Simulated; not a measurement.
Reactions of C₂H₆F₂OSi (`CC[Si](O)(F)F`).

Gas-phase electronic energies from the program, PBE0-D4/def2-TZVP geometries. CCSD(T)/CBS adds triple-zeta CCSD(T) − MP2 to the extrapolated MP2 energy (def2 sets, frozen cores). This one scheme is used for every species. For Se outer-core shells are correlated without core-valence functions, which leaves a few kJ/mol of doubt a bond. Scalar relativity is left out up to krypton. Each species was taken in one conformer, which may not be the lowest.

Task: Order these by ΔE at CCSD(T)/CBS, lowest first. (Best estimate.)
A. `CC[Si](O)(F)F` + HCl → `O[Si](F)(F)CCl` + CH₄
B. `CC[Si](O)(F)F` + `CCSS` → `CCSSCC` + `O[SiH](F)F`
C. `CC[Si](O)(F)F` + H₂ → `CC[SiH](F)F` + H₂O
D. `CC[Si](O)(F)F` + `[Cl][Al]([Cl])[SeH]` → `C[Se][Al]([Cl])[Cl]` + `C[Si](O)(F)F`
E. `CC[Si](O)(F)F` → `O[SiH](F)F` + `C=C`
F. `CC[Si](O)(F)F` + `B1CN1` → `CCN1BC1` + `O[SiH](F)F`

Result: D (-0.04 eV), A (+0.27 eV), B (+0.36 eV), F (+0.50 eV), C (+1.06 eV), E (+1.56 eV).

Largest T1 diagnostic: 0.013, for `B1CN1`.

Wall-clock times of runs on species here: PBE0-D4/def2-TZVP vibrational analysis (15 runs), 0.15 s to 3.2 min each. They ran on 2 to 4 threads of various AMD EPYC, Arm Neoverse and Intel Xeon processors (where recorded), plus one NVIDIA H100 GPU for one of the runs. Some shared hosts and GPUs; development build.
